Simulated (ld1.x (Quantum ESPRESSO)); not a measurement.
**Pseudopotential generation for Np: TM, PW91, scalar-relativistic.**

- Element: Np
- Generator: ld1.x (Quantum ESPRESSO) 7.5
- Type: norm-conserving Troullier–Martins (Kleinman–Bylander form)
- Functional: PW91
- Relativity: scalar-relativistic
- Frozen core: [Xe] 4f14 5d10
- Valence charge: 15
- Reference configuration: 5f4 6s2 6p6 6d1 7s1.75 7p0.25
- Partial waves: 6p (bound): rc 2.10 bohr; 6d (bound): rc 4.20 bohr; 5f (bound): rc 1.85 bohr; 6s (bound): rc 2.10 bohr
- Local potential: the s channel
- Core correction: Bessel-smoothed model core inside 1.50 bohr

Occupied shells without a wave of their own: 7p, 7s. They enter only through the test configuration that unscreens the potential, and ld1.x also counts them in the model core charge.

Poles of the logarithmic derivatives, all-electron (AE) and pseudo (PS). s: poles at 0.1, 3.0 (AE) and -4.1, 0.0 (PS) Ry. p: poles at -1.8, 0.9, 4.1 (AE) and -6.0, -2.3, 2.4 (PS) Ry. d: poles at -0.0, 2.1 (AE) and -4.4, -0.2 (PS) Ry. f: poles at -0.3, 1.5, 4.2 (AE) and -4.9, -0.9, 4.8 (PS) Ry. Test radius 4.53 bohr.

* Configuration tests: no test is counted, since the test run did not reproduce the reference configuration

An occupied level of the Bessel-basis test differs from the generator's by 3.70 Ry, so cutoffs and ghosts were not judged. The potential misses its own reference levels by up to 50.4 eV, so it is not fit for use. ld1.x takes every shell without a wave as core, so the model core holds the 7p, 7s electrons as well and exchange and correlation see them twice. This cancels in the reference configuration, but the file is broken for other ones, and its errors say nothing about a proper core correction.

Timing: the calculation behind this took 14 s of wall time on one thread (processor not recorded).
